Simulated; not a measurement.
`CC(C)N` + `COB(O)Br` → `COB(Br)OC` + `CCN`  (substitution at a C–C bond)

Program: an electronic-structure code. Geometries: PBE0-D4/def2-TZVP. ΔE: electronic, gas phase. CCSD(T)/CBS is the MP2 limit (def2-TZVPP, def2-QZVPP) plus CCSD(T) − MP2 in def2-TZVPP, frozen cores. DFT in def2-TZVPP. B3LYP here is the variant with VWN-RPA as its local correlation; programs differ in this. HSE06 is defined as in plane-wave codes. For Br outer-core shells are correlated without core-valence functions, which leaves a few kJ/mol of doubt a bond. Scalar relativity is left out up to krypton. Each species was taken in one conformer, which may not be the lowest.

```tsv
level	ΔE (kcal/mol)	difference from CCSD(T)/CBS
LDA (SPW92)	16.3	0.5
PBE-D4	14.7	-1.1
revPBE-D4	15.0	-0.8
BLYP-D4	13.0	-2.8
r2SCAN-D4	15.3	-0.5
B97M-V	15.2	-0.6
PBE0-D4	15.2	-0.6
B3LYP-D4	13.5	-2.3
r2SCANh-D4	15.4	-0.4
r2SCAN0-D4	15.6	-0.2
BHLYP-D4	13.6	-2.2
CAM-B3LYP-D4	13.6	-2.2
ωB97X-V	14.3	-1.5
ωB97M-V	15.2	-0.6
B2PLYP	14.2	-1.6
PBE	14.4	-1.4
revPBE	13.7	-2.1
BLYP	12.2	-3.6
PBE0	15.0	-0.8
B3LYP	13.0	-2.8
r2SCAN0	15.6	-0.2
HSE06	15.0	-0.8
BHLYP	13.4	-2.4
CAM-B3LYP	13.5	-2.3
LC-ωPBE	14.9	-0.9
RPA@PBE/def2-TZVPP	13.8	-2.0
HF/def2-SVP	11.1	-4.7
MP2/def2-SVP	15.7	-0.1
CCSD/def2-SVP	13.9	-1.9
CCSD(T)/def2-SVP	14.0	-1.8
HF/def2-TZVPP	12.3	-3.5
MP2/def2-TZVPP	16.8	1.0
SCS-MP2/def2-TZVPP	15.2	-0.6
CCSD/def2-TZVPP	15.0	-0.8
CCSD(T)/def2-TZVPP	15.2	-0.6
HF/def2-QZVPP	12.2	-3.6
SCS-MP2/def2-QZVPP	15.5	-0.3
HF/CBS(def2)	12.2	-3.6
MP2/CBS(def2)	17.3	1.5
CCSD/CBS(def2)	15.5	-0.3
CCSD(T)/CBS	15.8	0
```

Largest T1 diagnostic among the species: 0.011.

Leaving LDA and LC-ωPBE aside and taking each functional with its dispersion term where it has one, the values, not all of them listed here, spread over 2.9 kcal/mol, from BLYP-D4 to PBE-QIDH. LDA lies +1.9 kcal/mol from PBE without D4. In def2-TZVPP, CCSD(T) changes the Hartree–Fock value by +3.0 kcal/mol (the triples alone add +0.3 kcal/mol) and MP2 changes it by +4.6 kcal/mol.

CCSD(T)/CBS has its own doubt, a few kJ/mol and more with outer-core shells, so smaller differences from it don't rank the levels.

Wall times of runs on species here (9 to 13 atoms): revPBE-D4/def2-TZVPP single point (4 runs), 0.9 to 6.5 s each on 2 to 4 threads, plus one NVIDIA H100 GPU for one of the runs; PBE0-D4/def2-TZVP vibrational analysis (4 runs), 47 s to 2.3 min each on 2 to 4 threads, plus one NVIDIA H100 GPU for one of the runs. They ran on Arm Neoverse V1 or Arm Neoverse V2 (where recorded). Some hosts and some GPUs were shared, so the times are rough. The program was a development build.
